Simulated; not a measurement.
Reactions of C$_{3}$H$_{8}$AlClO (`CC(C)[O][AlH][Cl]`).

Calculated with an electronic-structure code (gas phase, PBE0-D4/def2-TZVP geometries, no zero-point term in ΔE). CBS: MP2 limit from def2 TZ/QZ plus the TZ coupled-cluster correction, frozen cores. This one scheme is used for every species, atoms too. No spin–orbit coupling; open shells (•) take unrestricted orbitals. Spin–orbit coupling would lower the free atoms: a little for Al, C, Cl, O. def2 core potentials past Kr. For Zr outer-core shells are correlated without core-valence functions, so the limit isn't a true one: a few kJ/mol of doubt a bond, and 10 to 20 or more in all where bonds break to atoms. One conformer a species, not always the lowest.

| reaction | CCSD(T)/CBS(def2) (kcal/mol) |
| --- | --- |
| `CC(C)[O][AlH][Cl]` → Al• + 3 C• + Cl• + 8 H• + O• | 1278.2 |
| `CC(C)[O][AlH][Cl]` + H₂ → `CC(C)[O][AlH2]` + HCl | 37.7 |
| `CC(C)[O][AlH][Cl]` + H–F → `CC(C)[O][AlH][F]` + HCl | -4.1 |
| `CC(C)[O][AlH][Cl]` + `C[O][Zr]([NH2])([Cl])[O]C` → `C[O][Zr]([Cl])([NH]C(C)C)[O]C` + `[OH][AlH][Cl]` | -4.5 |
| `CC(C)[O][AlH][Cl]` + `CC(C)(C)C[SiH3]` → `CC(C)(C)[CH2][AlH][Cl]` + `CC(C)O[SiH3]` | ? |
| `CC(C)[O][AlH][Cl]` → `[AlH2][Cl]` + `CC(C)=O` | 51.4 |
| `CC(C)[O][AlH][Cl]` → `C[CH]C`• + `[O][AlH][Cl]`• | ? |
| `CC(C)[O][AlH][Cl]` + `[OH][AlH2]` → `CC(C)[O][AlH2]` + `[OH][AlH][Cl]` | 1.0 |
| `CC(C)[O][AlH][Cl]` → `[OH][AlH][Cl]` + `C=CC` | ? |

(1) Fill in the missing values. (Best estimate.)

Largest T1 diagnostic: 0.018, for Al•.

Answers

(1) The program gave: `CC(C)[O][AlH][Cl]` + `CC(C)(C)C[SiH3]` → `CC(C)(C)[CH2][AlH][Cl]` + `CC(C)O[SiH3]`: +12.4 kcal/mol; `CC(C)[O][AlH][Cl]` → `C[CH]C`• + `[O][AlH][Cl]`•: +106.2 kcal/mol; `CC(C)[O][AlH][Cl]` → `[OH][AlH][Cl]` + `C=CC`: +15.7 kcal/mol.

Wall times of runs on species here (2 to 24 atoms): PBE0-D4/def2-TZVP relaxation (18 runs), 0.15 s to 3.8 min each on 2 to 4 threads, plus one NVIDIA H100 GPU for 6 of the runs; PBE0-D4/def2-TZVP vibrational analysis (15 runs), 0.15 s to 4.4 min each on 2 to 4 threads, plus one NVIDIA H100 GPU for 3 of the runs. They ran on various AMD EPYC and Arm Neoverse processors (where recorded). Some hosts and some GPUs were shared, so the times are rough. The program was a development build.
